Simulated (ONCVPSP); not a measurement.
# Ag (Z = 47) ONCV: all-electron and pseudo phase curves

- Element: Ag (Z = 47)
- Generator: ONCVPSP 4.0.1
- Type: optimised norm-conserving Vanderbilt (ONCV)
- Functional: PBE
- Relativity: fully relativistic
- Frozen core: [Ar] 3d10
- Valence charge: 19
- Reference configuration: 4s2 4p6 4d9 (charge +2)
- Partial waves: 4s: rc 1.35 bohr, ncon 4, nbas 8, qcut 7.9 1/bohr, local; 4p: rc 1.35 bohr, ncon 4, nbas 7, qcut 11 1/bohr, 3 projectors, debl 0.3 Ha; 4d: rc 1.70 bohr, ncon 3, nbas 8, qcut 10.7 1/bohr, 2 projectors, debl 2.3 Ha
- Local potential: the s channel
- Core correction: none

Open shells are filled in proportion to 2j + 1.

In the p channel the program set the typed energies aside and used -2.916, 0.250, 0.550 Ha (j = l + 1/2; the other j can differ).

The phase is arctan(r·R′/R) of the radial function R(r), unwrapped; energies in Ha, scanned from -6 to 5 Ha. A pole is an energy at which the radial function vanishes at the test radius. The pseudo phase is shifted by a multiple of π to meet the all-electron one at the reference energy, and phase errors are pseudo minus all-electron; the curves can meet again beyond the range given. Levels narrower than the energy grid can be missing from the lists of poles.

| channel | radius (bohr) | reference energy (Ha) | poles, all-electron | poles, pseudo | unbroken range about the reference energy with phases within 0.05 rad | phase error 1 Ha above the reference energy (rad) |
| --- | --- | --- | --- | --- | --- | --- |
| s | 1.37 | -4.32 | -3.36 | -3.41 | -5.2 to -1.8 | -0.010 |
| p3/2 | 1.37 | -2.92 | -1.56 | -1.56 | the whole range | -0.000 |
| p1/2 | 1.37 | -3.10 | -1.89 | -1.89 | the whole range | -0.000 |
| d5/2 | 1.72 | -1.05 | -0.30 | -0.30 | the whole range | -0.000 |
| d3/2 | 1.72 | -1.08 | -0.34 | -0.34 | the whole range | -0.000 |

Phases in the d3/2 channel:

| E (Ha) | all-electron | pseudo |
| --- | --- | --- |
| -5.96 | 1.345 | 1.345 |
| -5.40 | 1.327 | 1.327 |
| -4.84 | 1.304 | 1.304 |
| -4.28 | 1.274 | 1.274 |
| -3.72 | 1.230 | 1.230 |
| -3.16 | 1.161 | 1.161 |
| -2.60 | 1.030 | 1.030 |
| -2.04 | 0.683 | 0.683 |
| -1.48 | -0.508 | -0.508 |
| -0.92 | -1.319 | -1.319 |
| -0.36 | -1.566 | -1.566 |
| 0.20 | -1.704 | -1.704 |
| 0.76 | -1.833 | -1.833 |
| 1.32 | -2.013 | -2.013 |
| 1.88 | -2.389 | -2.389 |
| 2.44 | -3.274 | -3.273 |
| 3.00 | -4.034 | -4.033 |
| 3.56 | -4.331 | -4.330 |
| 4.12 | -4.469 | -4.469 |
| 4.68 | -4.549 | -4.549 |

Timing: the ONCVPSP run behind this took 4.4 s of wall time on one thread (processor not recorded).
